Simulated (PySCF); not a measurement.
Species: C₂H₅AsSi.
InChI=1S/C2H5AsSi/c1-2-4-3/h1H,3-4H2

Level of theory: MP2 and CCSD/aug-cc-pVDZ in PySCF, restricted Hartree–Fock reference, frozen core, non-relativistic, gas phase, PBE0-D3(BJ)/def2-SVP geometry.

E(HF) = -2601.70249 Eh.

How large is the problem?

154 basis functions and 64 electrons; 16 orbitals frozen, which leaves o = 16 correlated occupied and v = 122 virtual orbitals. That is o·v = 1952 singles and o·v(o·v + 1)/2 = 1906128 distinct closed-shell doubles amplitudes before symmetry; the costliest CCSD step grows as o²v⁴ = 5.7 × 10^10.

What are the MP2 and CCSD correlation energies?

MP2 -0.5048 Eh and CCSD -0.5528 Eh, which gives totals of -2602.20728 and -2602.25525 Eh. That is 0.470 eV for each correlated electron at CCSD (1451 kJ/mol in all, 0.021 % of the total energy); MP2 gives 91.3 % of the CCSD value.

What is the T1 diagnostic?

0.0114, below the customary warning level of 0.02. It is the norm of the spatial-orbital singles amplitudes over the root of the number of correlated electrons, so the norm is 0.064.

How does correlation change the dipole moment?

HF gives 0.59 D and CCSD (unrelaxed density) 0.44 D, a change of -0.15 D; the two vectors are 11° apart.

No triples correction and no basis-set extrapolation were made.

The job also held the EOM ionisation roots. On one thread of an Arm Neoverse V1, shared host with 32 logical CPUs at a one-minute load of 11, this took 4.8 min wall and 2.7 GiB of memory at its peak.

The values belong to the conformer `[CH:1]#[C:2][SiH2:3][AsH2:4]`: H–As4–Si3–C2 -167°, H–As4–Si3–C2 -74°.
